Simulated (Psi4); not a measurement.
sulfur tetrafluoride (F₄S), singlet, at a GFN2-xTB geometry; HF/cc-pVDZ in Psi4.

A correct input:

Input for Psi4:
```
memory 2 GB

molecule mol {
0 1
  F    -0.233516    1.370498   -0.188413
  S    -0.235038   -0.190883    0.227889
  F    -1.194950   -0.513298   -1.127024
  F     0.795612    0.188980    1.514217
  F     1.050699   -0.706832   -0.603916
}

set basis cc-pvdz
set reference rhf

energy('scf')
print_variables()
```

It converges to -795.14923 Eh.

Edit:
```diff
+symmetry d2h
 }
```

Question: What does the program do after this edit?

Answer: A point group was forced that the molecule lacks. The program stops before any SCF cycle: `Fatal Error: User specified point group (D2h) is not a subgroup of the highest`.

Edit:
```diff
 molecule mol {
-0 1
+0 3
 set basis cc-pvdz
-set reference rhf
+set reference uhf
```

Question: What does the program do after this edit?

Answer: The multiplicity was typed as 3. The run ends without an error, but with the wrong result: -795.00081 Eh against -795.14923 Eh for the correct input (93.1 kcal/mol).

Edit:
```diff
 0 1
-  F    -0.233516    1.370498   -0.188413
-  S    -0.235038   -0.190883    0.227889
-  F    -1.194950   -0.513298   -1.127024
-  F     0.795612    0.188980    1.514217
-  F     1.050699   -0.706832   -0.603916
+F    -0,23351580    1.37049839   -0.18841297
+S    -0.23503789   -0.19088341    0.22788938
+F    -1.19494998   -0.51329830   -1.12702427
+F     0.79561188    0.18898031    1.51421678
+F     1.05069903   -0.70683211   -0.60391623
 }
```

Question: Predict the outcome of the edited job.

Answer: A coordinate of atom 1 has a decimal comma. The program stops before any SCF cycle: `qcelemental.exceptions.MoleculeFormatError: Unprocessable Molecule remnants under [psi4, xyz, xyz+, psi4+]:`.

Edit:
```diff
-memory 2 GB
+memory 20 MB
```

Question: Predict the outcome of the edited job.

Answer: The memory is far too small. The program stops before any SCF cycle: `psi4.driver.p4util.exceptions.ValidationError: set_memory(): Requested 19.1 MiB (20.0 MB); minimum 250 MiB (263 MB). Please, sir, I want some more.`.
